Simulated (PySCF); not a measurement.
Structure elucidation problem

The spectra below were simulated for a compound C₄HF₉O.

1H NMR (500 MHz, computed): δ 2.40 (br s, 1H).

13C{1H} NMR (computed): δ 132.3 (C, q, J = 355.4 Hz), 83.3 (C, decet, J = 31.3 Hz).

Computed data (PySCF 2.14): NMR shieldings at B3LYP/pcSseg-2/GIAO, PBE0-D3(BJ)/def2-SVP geometry, couplings computed with B3LYP/pcJ-1 (spin–dipole term only in couplings to heteroatoms). Gas phase, averaged over atoms made equivalent by symmetry, fast rotation or ring inversion, one computed conformer, no relativistic terms.

Referencing at the same level of theory: TMS for 1H (σ = 31.39 ppm) and 13C (σ = 179.19 ppm).

Question: What is the structure?

Answer: 
The formula gives 0 degrees of unsaturation. 2 carbon signals for 4 carbons: some carbons are equivalent by symmetry or fast rotation. Carbon types of the structure: 4 × C, leaving 1 H on heteroatoms. δC 132.3: CF3 carbon; 3 electronegative neighbours deshield it. δC 83.3: fully substituted sp3 carbon bonded to O; pulled downfield by the heteroatom. δH 2.40: hydrogen on an alcohol oxygen; exchangeable, gas-phase position.

Structure: (CF3)3COH.

The shifts were computed for this structure.

Exchangeable OH/NH protons stand at their gas-phase positions; hydrogen bonding in a real sample shifts them, mostly to higher δ. Common functionals overestimate the size of one-bond C–F couplings by tens of Hz; these are unscaled. Shifts are as computed. Against solution values, carbons near 30 ppm lie about +3 ppm off and those near 130 ppm about +8 ppm. Of 1211 compounds with measured shifts, 218 miss one by over three times the rms of a fit or turn the order of signals round; such compounds aren't used in these exercises.

Wall time of the runs with 15 atoms in the input: B3LYP/pcSseg-2 NMR shielding, 79 s; B3LYP/pcJ-1 indirect spin-spin coupling, 2.1 min. They ran on 2 threads of Intel Xeon 6975P-C. This isn't a like-for-like benchmark. The hosts were shared with other jobs.
